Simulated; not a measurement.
Consider the substitution at a C–O bond: `CCOC=O` + `[NH2][GeH3]` → `O=C[NH][GeH3]` + ethanol.

Calculated with an electronic-structure code (gas phase, PBE0-D4/def2-TZVP geometries, no zero-point term in ΔE). CBS: MP2 limit from def2 TZ/QZ plus the TZ coupled-cluster correction, frozen cores. DFT in def2-TZVPP. B3LYP here is the variant with VWN-RPA as its local correlation; programs differ in this. For Ge outer-core shells are correlated without core-valence functions, which leaves a few kJ/mol of doubt a bond. Scalar relativity is left out up to krypton. Each species was taken in one conformer, which may not be the lowest.

(1) Is it downhill or uphill in electronic energy at CCSD(T)/CBS, and by how much? (Best estimate.)

(2) What do these levels give: B3LYP-D4, ωB97M-V, B2PLYP, PBE, PBE0, HF/def2-TZVPP, SCS-MP2/def2-TZVPP, CCSD(T)/def2-TZVPP, HF/def2-QZVPP, SCS-MP2/def2-QZVPP, HF/CBS(def2), CCSD/CBS(def2)? (An estimate is asked.)

Largest T1 diagnostic among the species: 0.015.

## Answers

(1) The calculation gave: Downhill: ΔE = -8.9 kJ/mol.

(2) The program gave: B3LYP-D4 -10.7, ωB97M-V -8.4, B2PLYP -8.6, PBE -10.6, PBE0 -11.4, HF/def2-TZVPP -8.1, SCS-MP2/def2-TZVPP -7.8, CCSD(T)/def2-TZVPP -7.1, HF/def2-QZVPP -8.4, SCS-MP2/def2-QZVPP -9.0, HF/CBS(def2) -8.4, CCSD/CBS(def2) -9.9 kJ/mol.

Wall-clock times of runs on species here (7 to 11 atoms): PBE0-D4/def2-TZVPP single point (4 runs), 1.4 to 2.2 s each; PBE0-D4/def2-TZVP vibrational analysis (3 runs), 38 s to 2.8 min each. They ran on 2 to 4 threads of Arm Neoverse V2 (where recorded). Some hosts were shared, so the times are rough. The program was a development build.
